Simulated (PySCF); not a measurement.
## Identify the compound

The spectra below were simulated for a compound C₇H₁₄OSi.

¹H NMR (400 MHz, computed): δ 4.43 (s, 2H), 3.37 (q, 2H), 3.20 (m, 2H), 2.16 (s, 3H), 1.26 (t, 3H), 1.14 (m, 2H).

¹³C{¹H} NMR (computed): δ 152.8 (C), 131.9 (C), 76.9 (CH2), 66.9 (CH2), 26.3 (CH3), 18.1 (CH3), 0.2 (CH2).

- geometry from GFN2-xTB
- shielding tensors at PBE0/pcSseg-1 (GIAO)
- code: PySCF 2.14.0 with density-fitted response routines
- non-relativistic, fast rotation and ring inversion assumed for equivalent nuclei, isolated molecule, one computed conformer

Scale: ¹H (31.72 ppm), ¹³C (186.93 ppm) vs TMS (reference shieldings calculated alike).

**Question.** Propose a structure and justify it.

**Answer.** 
- The formula gives 2 degrees of unsaturation (1 ring in the answer).
- 7 carbon signals for 7 carbons: no two carbons are equivalent.
- Carbon types of the structure: 2 × C, 3 × CH2, 2 × CH3, leaving 2 H on heteroatoms.
- δC 152.8, 131.9: fully substituted alkene carbon; as expected for a trigonal carbon in a double bond.
- δC 76.9: allylic sp3 CH2 bonded to O; deshielded by the electronegative neighbour.
- δC 66.9: sp3 CH2 bonded to O; the inductive effect lowers its shielding.
- δC 18.1: methyl carbon; saturated and bonded to C and H only.
- δH 3.37: hydrogen on an sp3 CH2 bonded to O; its carbon carries O, an electronegative neighbour.
- δH 2.16: hydrogen on an allylic methyl carbon; allylic position.
- δH 1.14: hydrogen on a three-membered-ring carbon; cyclopropane-type protons are shielded by the ring.

The compound is SMILES CCOC/C(C)=C1\C[SiH2]1.

The shifts were computed for this structure.

Shifts are as computed. Against solution values, carbons near 30 ppm lie about +3 ppm off and those near 130 ppm about +5 ppm. Of 1309 compounds with measured shifts, 239 miss one by over three times the rms of a fit or turn the order of signals round; such compounds aren't used in these exercises. No couplings were computed; multiplicities are counted from neighbouring protons, with m where these are inequivalent, close in shift, in a saturated or five-membered ring or joined by F or P, and br s for small geminal =CH2 splittings.

Timing: the PBE0/pcSseg-1 NMR shielding run behind this (23 atoms in its input) needed 86 s of wall time on one thread of Arm Neoverse N1, with a peak memory of 1.1 GiB. The host was shared, so the time is rough.
